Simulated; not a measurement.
Results at the PBE0-D4/def2-TZVP geometry: HOMO–LUMO gap (B3LYP/def2-TZVPP) 6.10 eV; LUMO energy (B3LYP/def2-TZVPP) -1.65 eV; HOMO energy (PBE0/def2-TZVPP) -7.96 eV.

Each molecule was computed in one conformer, which needn't be the lowest.

Q: Which molecule gave them?
A. `[BH2][SbH][TeH]`
B. `CC1[SiH2][SiH2]1`
C. `C=NB(F)F`
D. `FB1NC1F`

A: C. The others give `FB1NC1F`: 8.34, 0.29, -8.25; `CC1[SiH2][SiH2]1`: 6.07, -0.36, -6.62; `[BH2][SbH][TeH]`: 3.48, -2.75, -6.46.

B3LYP here is the variant with VWN-RPA as its local correlation; programs differ in this.

Wall times of runs on species here: PBE0-D4/def2-TZVP vibrational analysis (3 runs), 74 s to 2 min each. They ran on 2 threads of Arm Neoverse V1 or Arm Neoverse V2. Shared hosts; development build.
